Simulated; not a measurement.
Problem. Excited configurations of Fr2+: one electron is placed in a higher orbital outside [Hg] 6p4. The ground configuration is [Hg] 6p5. Method: scalar-relativistic Kohn-Sham, r2SCAN, spin-polarised, spherical densities, finite nucleus; open shells are filled with parallel spins first (spin-orbit coupling, left out, can overturn this in heavy ions); meta-GGA in the generalised Kohn-Sham scheme; Fermi nuclear charge, rms radius 5.6951 fm; computed with a radial shooting solver on a logarithmic mesh with Libxc functionals. Excitation = E - E(ground); binding = E(ion) - E, where the ion is the core of charge +3; n* = 3/sqrt(2 binding) in atomic units, and the quantum defect is n - n*.

outer orbital  excitation (eV)  binding (eV)     n*  quantum defect  eigenvalue (eV)  <r> (bohr)
6d                      15.313        15.891  2.776           3.224          -12.733       3.133
6f                      24.310         6.894  4.215           1.785           -5.631       6.988
7s                      14.922        16.281  2.742           4.258          -14.172       3.924
7f                      26.647         4.556  5.184           1.816           -3.848       11.68

Estimate the row for 7d.

Solution. excitation (eV) 23.005; binding (eV) 8.198; n* 3.865; quantum defect 3.135; eigenvalue (eV) -6.913; <r> (bohr) 6.783. The Delta-SCF ionisation energy is 31.203 eV (NIST Atomic Spectra Database: 34 eV, semi-empirical). Self-interaction in the functional shifts the binding energies and quantum defects, so they are the method's values and not measured ones. Open shells are spherical and high-spin; term and fine-structure splittings are not resolved. Spin-orbit splitting is averaged out at the scalar-relativistic level.

Time and hardware: 7 timed runs behind this needed 0.25 to 0.72 s of wall time each (median 0.3 s), on one thread (processor not recorded).
